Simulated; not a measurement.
Reaction (germylene formation by 1,1-elimination): `C[BH][GeH2][F]` → `CBF` + `[GeH2]`

Computed with an electronic-structure code on PBE0-D4/def2-TZVP structures; ΔE is electronic, products minus reactants. CCSD(T)/CBS is the MP2 limit (def2-TZVPP, def2-QZVPP) plus CCSD(T) − MP2 in def2-TZVPP, frozen cores. This one scheme is used for every species. DFT in def2-TZVPP. B3LYP here is the variant with VWN-RPA as its local correlation; programs differ in this. For Ge outer-core shells are correlated without core-valence functions, which leaves a few kJ/mol of doubt a bond. Scalar relativity is left out up to krypton. Each species was taken in one conformer, which may not be the lowest.

`C[BH][GeH2][F]`:

Z-matrix (Å, degrees):
```
C
B 1 1.548
H 1 1.091 2 117.0
H 1 1.104 2 103.7 3 117.2
H 1 1.093 2 113.4 3 -129.6
Ge 2 2.063 1 121.8 3 -17.0
H 2 1.197 1 119.9 3 165.8
F 6 1.753 2 110.1 1 -173.2
H 6 1.543 2 114.5 1 -55.6
H 6 1.544 2 113.5 1 69.6
```

`CBF`:

```xyz
7

C    -0.009   -0.627    0.282
B     0.020    0.787   -0.359
F    -1.036    1.586   -0.277
H    -0.951   -0.872    0.776
H     0.807   -0.719    1.008
H     0.201   -1.384   -0.482
H     0.969    1.228   -0.948
```

`[GeH2]`:

Cartesian coordinates in Å:
```
Ge -0.605 -0.433 -0.069
H -0.347 1.063 0.417
H 0.953 -0.630 -0.347
```

```csv
level,ΔE (kJ/mol),difference from CCSD(T)/CBS
PBE-D4,64.7,0.4
PBE0-D4,70.5,6.2
B3LYP-D4,47.8,-16.5
ωB97M-V,52.3,-12.0
B2PLYP,53.2,-11.1
PBE,58.1,-6.2
PBE0,64.8,0.5
B3LYP,37.3,-27.0
HF/def2-TZVPP,34.8,-29.5
SCS-MP2/def2-TZVPP,68.0,3.7
CCSD/def2-TZVPP,61.3,-3.0
CCSD(T)/def2-TZVPP,65.6,1.3
SCS-MP2/def2-QZVPP,67.9,3.6
HF/CBS(def2),34.8,-29.5
MP2/CBS(def2),77.7,13.4
CCSD/CBS(def2),60.0,-4.3
CCSD(T)/CBS,64.3,0
```

Largest T1 diagnostic among the species: 0.012.

The D4 term adds +10.6 kJ/mol with B3LYP and +5.8 kJ/mol with PBE0; it sums over pairs of atoms, weighted by their polarisabilities, and B3LYP, whose exchange is more repulsive, gets the larger term. From PBE to PBE0 (25 % exact exchange), in def2-TZVPP and without D4, ΔE moves by +6.6 kJ/mol. In def2-TZVPP, CCSD(T) changes the Hartree–Fock value by +30.9 kJ/mol (the triples alone add +4.4 kJ/mol) and MP2 changes it by +44.2 kJ/mol.

CCSD(T)/CBS has its own doubt, a few kJ/mol and more with outer-core shells, so smaller differences from it don't rank the levels.

Wall-clock times of runs on species here (3 to 10 atoms): PBE0-D4/def2-TZVPP single point (3 runs), 0.55 to 2.4 s each on 2 to 4 threads; PBE-D4/def2-TZVPP single point (3 runs), 0.6 to 2.7 s each on 2 to 4 threads; wB97M-V/def2-TZVPP single point (3 runs), 2 to 10 s each on 2 to 4 threads; CCSD(T)/def2-QZVPP single point (2 runs), 6.5 to 14 s each on 2 threads, plus one NVIDIA H100 GPU for one of the runs; PBE0-D4/def2-TZVP relaxation (3 runs), 2.7 to 26 s each on 2 to 4 threads; PBE0-D4/def2-TZVP vibrational analysis (2 runs), 3 to 48 s each on 2 threads. They ran on AMD EPYC 7R13 or Arm Neoverse V1 (where recorded). Some hosts and some GPUs were shared with other jobs. The program was a development build.
